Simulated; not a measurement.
Z-matrix (Å, degrees):
```
C
B 1 1.6968
H 2 1.1963 1 120.26
B 1 1.7017 2 114.62 3 -144.72
H 4 1.1966 1 120.39 2 144.94
B 1 1.7072 2 114.52 3 145.23
H 6 1.1961 1 120.26 2 -144.90
B 1 1.7168 2 62.72 3 109.27
H 8 1.1950 1 119.87 2 -108.72
B 1 1.7201 2 62.63 3 -108.98
H 10 1.1951 1 119.96 2 108.32
B 8 1.7554 9 126.24 1 -141.12
H 12 1.1950 8 126.26 9 -8.54
C 12 1.7174 13 119.85 8 141.11
B 14 1.6965 12 62.71 13 -108.69
H 15 1.1963 14 120.26 12 109.27
B 14 1.7024 15 114.62 16 -144.74
H 17 1.1965 14 120.38 15 144.93
B 14 1.7064 15 114.53 16 145.20
H 19 1.1961 14 120.27 15 -144.89
B 14 1.7199 15 62.65 16 -109.00
H 21 1.1951 14 119.96 15 108.33
S 14 1.7958 15 115.32 16 0.32
H 23 1.3496 14 95.60 15 -175.77
S 1 1.7958 2 115.33 3 0.44
H 25 1.3496 1 95.58 2 -173.27
```
Charge 0, spin multiplicity 1.

All values below come from frozen-core CCSD(T)/def2-SVP // PBE0-D3(BJ)/def2-SVP.

```json
{
  "HF energy": "-1124.19639 Ha",
  "MP2 correlation energy": "-1.54927 Ha"
}
```

Task: Estimate the CCSD correlation energy, the (T) correction, the total energy and the T1 diagnostic.

Result: 
| Property | Value |
|---|---|
| CCSD correlation energy | -1.61551 Ha |
| (T) correction | -0.08017 Ha |
| CCSD(T) total energy | -1125.89207 Ha |
| T1 diagnostic | 0.010 |
